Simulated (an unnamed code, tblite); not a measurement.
Isomers of Si₄C (singlet), found by a short tight-binding search and relaxed with B3LYP-D4/def2-SVP in the unnamed code.

The xTB rows come from tblite. B3LYP takes the VWN-RPA correlation.

Run but left out: HF/def2-TZVP, HF/def2-TZVPP (A: restricted singlet, unstable towards broken spin symmetry); HF/def2-TZVPP, MP2/def2-TZVPP, CCSD/def2-TZVPP, CCSD(T)/def2-TZVPP (flagged by the program: other roots).

C: The restricted singlet is unstable towards broken spin symmetry in Hartree–Fock (as tested in another run); at PBE-D4/def2-TZVP, r2SCAN-D4/def2-TZVP, B3LYP-D4/def2-TZVP, PBE0-D4/def2-TZVP this wasn't settled.

Other spin states were run for one of them alone.

A:

Cartesian coordinates in Å:
```
Si -0.710 1.120 -0.929
Si -0.689 -0.975 1.526
Si 0.868 -0.548 -1.645
Si 0.449 1.099 1.102
C 0.082 -0.696 -0.054
```

B:

```xyz
5

Si   -3.388   -1.104   -1.531
Si    3.372    1.110    1.564
Si    1.485    0.483    0.667
Si   -1.474   -0.487   -0.688
C     0.006   -0.002   -0.011
```

C:

```
atom   x (Å)   y (Å)   z (Å)
 Si1   0.141   0.599  -1.283
 Si2  -1.908   1.421  -0.618
 Si3  -0.771   0.010   0.815
 Si4   1.665  -1.537   1.099
  C5   0.873  -0.494  -0.013
```

Task: Estimate which lies lowest at each level, and how far above it the others are (kJ/mol).

Result: 
| level | A | B | C |
| --- | --- | --- | --- |
| GFN1-xTB | 0.0 | 190.1 | 25.0 |
| GFN2-xTB | 29.5 | 0.0 | 97.2 |
| PBE-D4/def2-TZVP | 0.0 | 359.9 | 36.5 |
| r2SCAN-D4/def2-TZVP | 0.0 | 367.3 | 29.5 |
| B3LYP-D4/def2-TZVP | 0.0 | 379.9 | 33.5 |
| PBE0-D4/def2-TZVP | 0.0 | 432.7 | 39.7 |
Point groups (tolerance 0.1 Å): A C2, B D∞h, C Cs. Lower isomers may exist.

Run times (inputs of 5 atoms), wall time on Arm Neoverse V1: r2SCAN-D4/def2-TZVP single point in the unnamed code (3 runs), 3.2 to 4 s each on 4 threads. The times give a sense of scale. The hosts were shared, so the times are rough. The unnamed code was a development build.
